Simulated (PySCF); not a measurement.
Mapped SMILES: `[CH2:1]=[CH:2][CH2:3][O:4][C:5]([CH3:6])=[O:7]`. Hydrogens are named by the atom that carries them. Ha(C1) is cis to C3; Hb(C1) is trans to C3.

Geometry: PBE0-D3(BJ)/def2-SVP; GIAO shifts from PySCF 2.14.0 with density-fitted response routines, gas phase, non-relativistic, averaged over equivalent atoms.

At PBE0/STO-3G (43 basis functions, 4 s wall time on 1 thread of an Arm Neoverse V1, shared host):
```csv
atoms,δ (ppm)
C5,113.7
C1,110.1
C2,109.3
C3,55.6
C6,21.0
O7,396.9
O4,114.0
H(C2),5.55
Hb(C1),5.48
Ha(C1),5.46
H(C3),3.47
H(C6),1.85
```

References, each an isolated molecule treated in the same way: $^{13}$C (234.69 ppm) and $^{1}$H (32.60 ppm) against TMS; $^{17}$O (341.71 ppm) against H2O.

Q: Estimate the result of repeating the calculation with PBE0/6-311+G(2d,p).

A: 
```json
{"atoms": "C5", "δ at PBE0/6-311+G(2d,p)": "171.9", "change": "+58.2"}
{"atoms": "C1", "δ at PBE0/6-311+G(2d,p)": "129.2", "change": "+19.1"}
{"atoms": "C2", "δ at PBE0/6-311+G(2d,p)": "138.7", "change": "+29.4"}
{"atoms": "C3", "δ at PBE0/6-311+G(2d,p)": "64.0", "change": "+8.4"}
{"atoms": "C6", "δ at PBE0/6-311+G(2d,p)": "20.5", "change": "-0.5"}
{"atoms": "O7", "δ at PBE0/6-311+G(2d,p)": "412.3", "change": "+15.4"}
{"atoms": "O4", "δ at PBE0/6-311+G(2d,p)": "217.3", "change": "+103.3"}
{"atoms": "H(C2)", "δ at PBE0/6-311+G(2d,p)": "6.04", "change": "+0.49"}
{"atoms": "Hb(C1)", "δ at PBE0/6-311+G(2d,p)": "5.58", "change": "+0.10"}
{"atoms": "Ha(C1)", "δ at PBE0/6-311+G(2d,p)": "5.77", "change": "+0.31"}
{"atoms": "H(C3)", "δ at PBE0/6-311+G(2d,p)": "4.53", "change": "+1.06"}
{"atoms": "H(C6)", "δ at PBE0/6-311+G(2d,p)": "1.87", "change": "+0.02"}
```

Shifts are taken against calculated references (same method and geometry level): $^{13}$C (σref 186.44), $^{1}$H (σref 31.51) vs TMS; H2O for $^{17}$O (σref 326.57).

The largest change is at O4 (ester alkoxy oxygen). Cost: 237 basis functions, 31 s wall time on 1 thread of an Arm Neoverse V1, shared host. The order of the carbon signals changes between the two levels.

Unscaled 17O shifts of doubly bonded oxygen tend to come out too high, by tens of ppm or more. Experimental scales use liquid or dissolved standards, which lie at an offset from isolated H2O (liquid H2O: subtract about 36 ppm).
